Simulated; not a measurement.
Neutral lanthanum, 57 electrons, occupied as [Xe] 5d1 6s1.75 6p0.25 (fractional occupations, a model configuration).

Method: scalar-relativistic Kohn-Sham, LDA (Slater exchange, VWN5 correlation), spin-polarised, spherical densities, finite nucleus; open shells are filled with parallel spins first (spin-orbit coupling, left out, can overturn this in heavy ions); Fermi nuclear charge, rms radius 4.855 fm; computed with a radial shooting solver on a logarithmic mesh with Libxc functionals.

Energy parts (Ry):
| part | energy |
|---|---|
| total | -16973.0154 |
| kinetic | 17947.4250 |
| electron-nucleus | -41085.2268 |
| Hartree | 6558.1006 |
| exchange-correlation | -393.3142 |

Orbitals (lengths in bohr, moments of r in powers of bohr; <r^-3> diverges for s and p1/2; r(90%) holds 90 % of the orbital's charge):
orbital,occ.,eigenvalue (Ry),r(90%),<r>,<r^-3>
1s up,1,-2844.999,0.0452,0.02509,-
1s down,1,-2844.999,0.0452,0.02509,-
2s up,1,-453.0039,0.166,0.1075,-
2s down,1,-453.0018,0.166,0.1075,-
2p up,3,-406.2520,0.153,0.09428,7480
2p down,3,-406.2503,0.153,0.09428,7480
3s up,1,-96.87440,0.419,0.2856,-
3s down,1,-96.87298,0.419,0.2856,-
3p up,3,-81.93955,0.425,0.2835,1483
3p down,3,-81.93806,0.425,0.2835,1483
3d up,5,-60.41263,0.407,0.2601,203.7
3d down,5,-60.41074,0.407,0.2601,203.7
4s up,1,-19.55328,0.941,0.6546,-
4s down,1,-19.54982,0.941,0.6546,-
4p up,3,-14.69132,1.01,0.6936,318.6
4p down,3,-14.68789,1.01,0.6936,318.6
4d up,5,-7.65218,1.16,0.7682,35.69
4d down,5,-7.64821,1.15,0.7680,35.70
5s up,1,-2.90053,2.24,1.556,-
5s down,1,-2.87881,2.23,1.551,-
5p up,3,-1.68421,2.64,1.806,47.06
5p down,3,-1.65558,2.63,1.799,47.62
6s up,1,-0.30749,6.31,4.312,-
6s down,0.75,-0.27132,6.50,4.417,-
5d up,1,-0.26931,4.69,2.961,2.318
5d down,0,-0.22883,4.78,2.989,2.332
6p up,0.25,-0.12392,8.53,5.752,3.679
6p down,0,-0.10022,9.05,6.050,3.141
7s up,0,-0.01574,19.1,12.64,-
7s down,0,-0.01133,21.1,13.73,-

The highest occupied level is 6p up at -1.686 eV. The configuration is held as typed, so some empty levels lie below it. The spin density at the nucleus is 4.062 e/bohr^3 (1s 0.006, 2s -0.059, 3s -0.024, 4s 0.061, 5s -1.158, 6s 5.235).

The run behind this took 0.34 s of wall time on one thread (processor not recorded).
